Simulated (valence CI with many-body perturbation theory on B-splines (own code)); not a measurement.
## Forbidden lines of Lr⁵³⁺

Calculated by relativistic CI+MBPT: four valence electrons over a frozen Dirac-Fock core [Kr] 4d10, a basis of 8 s, 8 p, 9 d, 9 f, 6 g, 3 h, 2 i functions for each j, with the one-electron correlation potential Σ1, the two-electron term Σ2, the three-electron term Σ3, Breit, model QED; selected CI, second order for the rest, scaled by the run's own slope (own B-spline code, finite nucleus).

The last digits are not significant, and no measured levels were compared; by estimate large intervals hold to a few tenths of a per cent, small ones and those within an open d or f shell to about a per cent. Core correlation moves these levels by up to 13000 cm⁻¹, and in measured spectra 5 to 20 % of such shifts remained as error; rates that hang on mixing are uncertain with them. Only levels of the ground parity were solved; by the run's estimate the other parity begins above the list, which can be wrong where configurations are misplaced.

Lines 1 to 50 of 120 in falling wavelength, among levels below 84.166 eV, chosen from the decays that carry over 1 % of a level's rate. Wavelengths and rates use the calculated energies. Electric multipoles are in the length gauge, E1 and E2 with the static RPA response of the core. Weak lines are less certain than strong ones. Lines between different terms over intervals too small for the method are left out, as are lines whose strength nearly cancels. Branching is blank where the lifetime is uncertain.

Levels are named by their leading jj configuration (3d3/2^4 stands for four electrons in 3d with j = 3/2), which in mixed levels can hold well under half, so a name can repeat and another be missing. Letters in brackets count levels of one name in rising energy.

```tsv
λ vac (Å)	Upper	Lower	Type	A (s⁻¹)	Branch %
19100	(4f5/2^3 4f7/2) J=8	(4f5/2^3 4f7/2) J=7	M1	1.10e+00	100.0
12610	(4f5/2^3 4f7/2) J=7	(4f5/2^3 4f7/2) J=6 [a]	M1	6.91e+00	100.0
3500	(4f5/2^3 4f7/2) J=5 [c]	(4f5/2^3 4f7/2) J=4 [c]	M1	2.12e+02	1.1
3223	(4f5/2^3 4f7/2) J=3 [c]	(4f5/2^3 4f7/2) J=4 [c]	M1	3.51e+02	2.6
2116	(4f5/2^3 4f7/2) J=6 [a]	(4f5/2^3 4f7/2) J=5 [a]	M1	2.05e+03	99.6
1975	(4f5/2^2 4f7/2^2) J=8 [b]	(4f5/2^2 4f7/2^2) J=7 [a]	M1	1.04e+03	1.4
1907	(4f5/2^4) J=2	(4f5/2^4) J=4	E2	3.82e-02	100.0
1862	(4f5/2^3 4f7/2) J=5 [b]	(4f5/2^3 4f7/2) J=6 [a]	M1	3.84e+02	1.9
1861	(4f5/2^3 4f7/2) J=2 [c]	(4f5/2^3 4f7/2) J=1 [b]	M1	2.40e+03	8.6
1555	(4f5/2^3 4f7/2) J=4 [b]	(4f5/2^3 4f7/2) J=3 [b]	M1	2.10e+03	15.2
1416	(4f5/2^3 4f7/2) J=5 [b]	(4f5/2^3 4f7/2) J=4 [a]	M1	2.01e+03	9.8
1334	(4f5/2^3 4f7/2) J=4 [b]	(4f5/2^3 4f7/2) J=3 [a]	M1	3.41e+02	2.5
1331	(4f5/2^3 4f7/2) J=5 [c]	(4f5/2^3 4f7/2) J=4 [b]	M1	2.48e+03	12.3
1289	(4f5/2^3 4f7/2) J=3 [c]	(4f5/2^3 4f7/2) J=4 [b]	M1	5.06e+02	3.8
1280	(4f5/2^3 4f7/2) J=4 [c]	(4f5/2^3 4f7/2) J=5 [b]	M1	1.51e+03	5.4
1216	(4f5/2^3 4f7/2) J=6 [b]	(4f5/2^3 4f7/2) J=5 [b]	M1	7.69e+02	15.9
1106	(4f5/2^2 4f7/2^2) J=6 [b]	(4f5/2^2 4f7/2^2) J=6 [a]	M1	2.11e+03	1.6
990.3	(4f5/2^3 4f7/2) J=5 [b]	(4f5/2^3 4f7/2) J=5 [a]	M1	1.64e+03	8.0
979.0	(4f5/2^3 4f7/2) J=4 [b]	(4f5/2^3 4f7/2) J=4 [a]	M1	3.56e+02	2.6
937.5	(4f5/2^3 4f7/2) J=5 [c]	(4f5/2^3 4f7/2) J=5 [b]	M1	1.09e+03	5.4
901.8	(4f5/2^3 4f7/2) J=4 [c]	(4f5/2^3 4f7/2) J=3 [b]	M1	1.49e+04	53.7
877.5	(4f5/2^4) J=0	(4f5/2^4) J=2	E2	8.23e+00	100.0
814.9	(4f5/2^2 4f7/2^2) J=5 [b]	(4f5/2^3 4f7/2) J=6 [b]	M1	2.32e+03	
780.9	(4f5/2^3 4f7/2) J=6 [b]	(4f5/2^3 4f7/2) J=7	M1	1.52e+03	31.4
772.9	(4f5/2^3 4f7/2) J=3 [c]	(4f5/2^3 4f7/2) J=2 [b]	M1	1.40e+03	10.6
771.8	(4f5/2^3 4f7/2) J=2 [c]	(4f5/2^3 4f7/2) J=2 [b]	M1	4.33e+03	15.5
754.7	(4f5/2^3 4f7/2) J=4 [b]	(4f5/2^3 4f7/2) J=5 [a]	M1	6.70e+02	4.8
735.4	(4f5/2^3 4f7/2) J=6 [b]	(4f5/2^3 4f7/2) J=6 [a]	M1	2.77e+02	5.7
731.9	(4f5/2^2 4f7/2^2) J=4 [c]	(4f5/2^3 4f7/2) J=4 [c]	M1	1.33e+04	4.1
719.7	(4f5/2^2 4f7/2^2) J=3 [b]	(4f5/2^3 4f7/2) J=4 [c]	M1	4.96e+03	3.4
704.6	(4f5/2^3 4f7/2) J=3 [c]	(4f5/2^3 4f7/2) J=3 [b]	M1	3.87e+03	29.1
703.7	(4f5/2^3 4f7/2) J=2 [c]	(4f5/2^3 4f7/2) J=3 [b]	M1	3.44e+02	1.2
678.6	(4f5/2^2 4f7/2^2) J=0 [a]	(4f5/2^3 4f7/2) J=1 [b]	M1	1.12e+04	13.2
672.4	(4f5/2^3 4f7/2) J=4 [c]	(4f5/2^3 4f7/2) J=4 [a]	M1	4.85e+03	17.4
671.6	(4f5/2^3 4f7/2) J=3 [c]	(4f5/2^3 4f7/2) J=2 [a]	M1	4.77e+03	35.9
670.8	(4f5/2^3 4f7/2) J=2 [c]	(4f5/2^3 4f7/2) J=2 [a]	M1	2.34e+03	8.3
655.5	(4f5/2^3 4f7/2) J=3 [c]	(4f5/2^3 4f7/2) J=3 [a]	M1	4.27e+02	3.2
654.7	(4f5/2^3 4f7/2) J=2 [c]	(4f5/2^3 4f7/2) J=3 [a]	M1	1.79e+03	6.4
623.5	(4f5/2^3 4f7/2) J=5 [c]	(4f5/2^3 4f7/2) J=6 [a]	M1	1.06e+03	5.2
611.2	(4f5/2^2 4f7/2^2) J=5 [a]	(4f5/2^3 4f7/2) J=5 [b]	M1	3.92e+04	11.9
607.4	(4f5/2^2 4f7/2^2) J=4 [b]	(4f5/2^3 4f7/2) J=4 [b]	M1	1.43e+04	6.9
589.8	(4f5/2^2 4f7/2^2) J=6 [a]	(4f5/2^3 4f7/2) J=6 [a]	M1	3.75e+04	8.7
564.1	(4f5/2^3 4f7/2) J=5 [c]	(4f5/2^3 4f7/2) J=4 [a]	M1	3.32e+03	16.4
563.5	(4f5/2^3 4f7/2) J=1 [b]	(4f5/2^4) J=0	M1	1.42e+05	91.7
562.0	(4f5/2^3 4f7/2) J=1 [a]	(4f5/2^4) J=2	M1	1.09e+05	100.0
558.4	(4f5/2^3 4f7/2) J=4 [c]	(4f5/2^3 4f7/2) J=5 [a]	M1	3.63e+02	1.3
556.4	(4f5/2^3 4f7/2) J=3 [c]	(4f5/2^3 4f7/2) J=4 [a]	M1	5.11e+02	3.9
545.8	(4f5/2^2 4f7/2^2) J=4 [c]	(4f5/2^3 4f7/2) J=4 [b]	M1	9.16e+03	2.8
545.7	(4f5/2^3 4f7/2) J=6 [b]	(4f5/2^3 4f7/2) J=5 [a]	M1	2.26e+03	46.8
539.0	(4f5/2^2 4f7/2^2) J=3 [b]	(4f5/2^3 4f7/2) J=4 [b]	M1	3.34e+04	22.9
```

Cost: the run behind this took 3.7 min of wall time on one thread of Intel Xeon at 2.3 GHz. The host was shared with other jobs.
